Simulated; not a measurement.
A set of 12 reactions (ligand exchange), with CCSD(T)/CBS values in kJ/mol:

| reaction | ΔE |
| --- | --- |
| `B[Si](C)(F)[SiH3]` + NH₃ → `B[Si](C)(N)F` + SiH₄ | -73.0 |
| `C[Si]Cl` + NH₃ → `C[Si]N` + HCl | 21.7 |
| `N[SiH](N)[GeH3]` + `[SiH3][SiH2]S` → `[SiH3][SiH2][S][GeH3]` + `N[SiH2]N` | -42.3 |
| `O=C[Te][SiH2][AlH2]` + CH₃OH → `CO[SiH2][AlH2]` + `O=C[TeH]` | 15.9 |
| `[CH3][GeH]([NH2])[OH]` + HCl → `[CH3][GeH]([NH2])[Cl]` + H₂O | -54.1 |
| `[CH3][Mg][F]` + CH₃SH → `C[S][Mg][F]` + CH₄ | -125.3 |
| `F[CH2][InH2]` + CH₃NH₂ → `C[NH][InH2]` + `CF` | -66.1 |
| `CO[SiH2][SiH2]Cl` + `N[SiH3]` → `[SiH3]N[SiH2][SiH2]Cl` + CH₃OH | 29.4 |
| `[OH][Ti]([OH])([OH])[OH]` + HCl → `[OH][Ti]([OH])([OH])[Cl]` + H₂O | -39.3 |
| `O[SiH2][SiH2]CF` + H–F → `FC[SiH2][SiH2]F` + H₂O | -44.1 |
| `B[SiH2]N=C` + CH₃OH → `B[SiH2]OC` + `C=N` | -53.6 |
| `N[Si](F)(F)[SiH3]` + NH₃ → `N[Si](N)(F)F` + SiH₄ | -91.8 |

Gas-phase electronic energies from the program, PBE0-D4/def2-TZVP geometries. CCSD(T)/CBS is the MP2 limit (def2-TZVPP, def2-QZVPP) plus CCSD(T) − MP2 in def2-TZVPP, frozen cores. This one scheme is used for every species. Functionals use def2-TZVPP. B3LYP here is the variant with VWN-RPA as its local correlation; programs differ in this. def2 core potentials past Kr. For Ge, In, Mg, Te, Ti outer-core shells are correlated without core-valence functions, which leaves a few kJ/mol of doubt a bond. Scalar relativity is left out up to krypton. Each species was taken in one conformer, which may not be the lowest. Close contacts that the SMILES don't draw, and that count in the energies: Al···Te 2.86 Å in `O=C[Te][SiH2][AlH2]`.

**Question.** Give the mean, mean absolute and largest difference (level minus CCSD(T)/CBS, kJ/mol) for: PBE-D4, r2SCAN-D4, B3LYP-D4, ωB97X-V, B2PLYP, PBE, PBE0, HF/def2-TZVPP, MP2/def2-TZVPP, CCSD/def2-TZVPP, SCS-MP2/def2-QZVPP, HF/CBS(def2), MP2/CBS(def2), CCSD/CBS(def2). (Best estimate.)

**Answer.** Computed: 
```
             level  mean  mean absolute  largest
            PBE-D4   7.1            8.3     21.6
         r2SCAN-D4   1.5            2.8      6.9
          B3LYP-D4  -0.1            3.3    -15.6
           ωB97X-V   0.0            3.6    -16.4
            B2PLYP  -1.3            4.0    -19.0
               PBE   7.4            7.8     20.4
              PBE0   4.2            5.1     12.1
     HF/def2-TZVPP  -8.8           13.7    -56.2
    MP2/def2-TZVPP  -2.2            3.2     -8.1
   CCSD/def2-TZVPP  -1.1            4.7    -19.0
SCS-MP2/def2-QZVPP  -3.3            4.2    -10.5
      HF/CBS(def2)  -9.4           14.1    -58.4
     MP2/CBS(def2)  -2.0            4.4      9.6
    CCSD/CBS(def2)  -0.9            2.3     -9.9
```

The largest T1 diagnostic in the set is 0.024, for `[OH][Ti]([OH])([OH])[Cl]` (customary mark 0.02).

CCSD(T)/CBS is a level of theory with its own doubt, and the functionals carry their triple-zeta basis error, so these figures describe this set and don't rank the functionals.

Wall times of runs on species here (2 to 13 atoms): PBE-D4/def2-TZVPP single point (39 runs), 0.2 to 11 s each on 2 to 4 threads; r2SCAN-D4/def2-TZVPP single point (39 runs), 0.45 to 16 s each on 2 to 4 threads; wB97X-V/def2-TZVPP single point (39 runs), 0.4 to 24 s each on 2 to 4 threads; CCSD(T)/def2-QZVPP single point (14 runs), 0.75 to 87 s each on 2 to 4 threads, plus one NVIDIA H100 GPU for 2 of the runs; PBE0-D4/def2-TZVP relaxation (39 runs), 0.65 s to 1.8 min each on 2 to 4 threads; PBE0-D4/def2-TZVP vibrational analysis (34 runs), 0.8 s to 6.4 min each on 2 to 4 threads. They ran on various AMD EPYC, Arm Neoverse and Intel Xeon processors (where recorded). Some hosts and some GPUs were shared, and the program was a development build.
